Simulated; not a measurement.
The numbers below are computed, except where a source is named.
Fractional charge and spin in the 6d shell of bohrium: the spin-up occupation runs from 2 to 3 and the spin-down occupation from 1 to 2; the fullest corner is Bh, [Rn] 5f14 7s2 6d(up 3, down 2). Level of theory: scalar-relativistic Kohn-Sham, LDA (Slater exchange, Perdew-Wang correlation), spin-polarised, spherical densities, point nucleus (a radial shooting solver on a logarithmic mesh with Libxc functionals). Energy (eV) minus the two flat planes that join the four corners (they meet along the diagonal where the two added fractions sum to one electron); zero is where a piecewise linear energy would lie.

| down \ up | 2 | 2.5 | 3 |
|---|---|---|---|
| 1 | 0.000 | -1.218 | 0.000 |
| 1.5 | -1.204 | 0.125 | -1.039 |
| 2 | 0.000 | -1.053 | 0.000 |

Corners above the fullest one (they belong to Bh+ and the next ion): (up 3, down 1) 8.407 eV, (up 2, down 2) 8.907 eV, (up 2, down 1) 26.869 eV. With half an added electron in each spin the energy lies 0.125 eV from the planes, and with half an added electron in spin up alone -1.218 eV. The planes are only a guide here: the flat-plane condition holds for ground states with one frontier orbital, while this shell is degenerate and averaged over m.

Timing: 9 timed runs behind this took 0.42 to 3.8 s of wall time each (median 0.43 s), on one thread (processor not recorded).
